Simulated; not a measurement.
The gradient vanishes at this geometry of [Al(OH)4]−.

```xyz
9

Al     0.0000     0.3139     0.0000
O      1.2761     1.5596     0.0000
H      2.1163     1.0971     0.0000
O     -1.3201    -0.9513     0.0000
H     -1.0291    -1.8624     0.0000
O     -1.2763     1.5594     0.0000
H     -2.1164     1.0968     0.0000
O      1.3202    -0.9511     0.0000
H      1.0293    -1.8622     0.0000
```
Charge -1, spin multiplicity 1.

Is this stationary point a minimum or a saddle point for PBE0/def2-TZVPD, restricted as run? Give the evidence from the Hessian.

First-order saddle, 164i cm⁻¹. Harmonic wavenumbers (cm⁻¹): 164i, 205, 322, 325, 360, 386, 444, 450, 525, 572, 579, 654 (the lowest ones). The lowest imaginary mode moves mainly H5, H9, O6, O2, O8. Stepping along it and relaxing lowers the energy by 32.5 kcal/mol: the bonds are kept (that point against this one: Al–O 1.77 against 1.78/1.83 Å; sorted bond angles differing by up to 62°), and the point group is then S4 (minimum).
